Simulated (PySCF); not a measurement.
A species of formula C4H5BCl2 has this rotational fingerprint, computed with PySCF 2.14.0, PBE0-D3(BJ)/def2-SVP geometry optimisation, gas phase:

| Quantity | Value |
| --- | --- |
| Rotational constants | A = 2577, B = 1120, C = 934.6 MHz |
| Dipole components | \|μa\| = 2.52 D, \|μb\| = 0.43 D, \|μc\| = 0.12 D |
| Inertial defect | -106.70 u·Å² |
| κ | -0.77 |

**Question.** Which candidate fits, each taken in the one conformer that was computed?
A. `[CH2:1]=[CH:2]/[CH:3]=[CH:4]\[B:5]([Cl:6])[Cl:7]` with C1–C2–C3–C4 179°
B. `CCC#CB(Cl)Cl`
C. `[CH3:1][C:2]1=[CH:3][C@H:4]1[B:5]([Cl:6])[Cl:7]` with C3–C4–B5–Cl6 -153°
D. `[CH2:1]=[C:2]=[CH:3][CH2:4][B:5]([Cl:6])[Cl:7]` with C2–C3–C4–B5 -103°, C3–C4–B5–Cl6 -124°
E. `ClB(Cl)C=C=CC`

**Answer.** C. It is CC1=C[C@H]1B(Cl)Cl, an asymmetric top, point group C1. The candidates at the same level (rigid rotor, commonest isotopes):

```tsv
SMILES	A (MHz)	B (MHz)	C (MHz)	μa (D)	μb (D)	μc (D)	Δ (u·Å²)	point group	rotor
CC=C=CB(Cl)Cl	3276	840.5	700.1	2.53	0.59	0.06	-33.70	C1	asymmetric top
CC1=C[C@H]1B(Cl)Cl	2577	1120	934.6	2.52	0.43	0.12	-106.70	C1	asymmetric top
C=C=CCB(Cl)Cl	3248	905.2	732.2	0.75	0.70	0.38	-23.66	C1	asymmetric top
C=C/C=C\B(Cl)Cl	3359	903.5	712.6	2.44	0.78	0.01	-0.65	near Cs	asymmetric top
CCC#CB(Cl)Cl	2820	740.2	590.9	3.07	0.38	0.04	-6.80	near Cs	asymmetric top
```

`C=C/C=C\B(Cl)Cl` has A 30 % too high; `CCC#CB(Cl)Cl` has C 37 % too low; `CC=C=CB(Cl)Cl` has A 27 % too high; `C=C=CCB(Cl)Cl` has A 26 % too high. No structure here is proved a minimum.

Cost: 5 timed runs behind this (PBE0-D3(BJ)/def2-SVP geometry optimisation; inputs of 12 atoms) needed 40 s to 2.4 min of wall time each (median 55 s), on one thread of various Arm Neoverse and Intel Xeon processors. The hosts were shared with other jobs, which can slow a run.
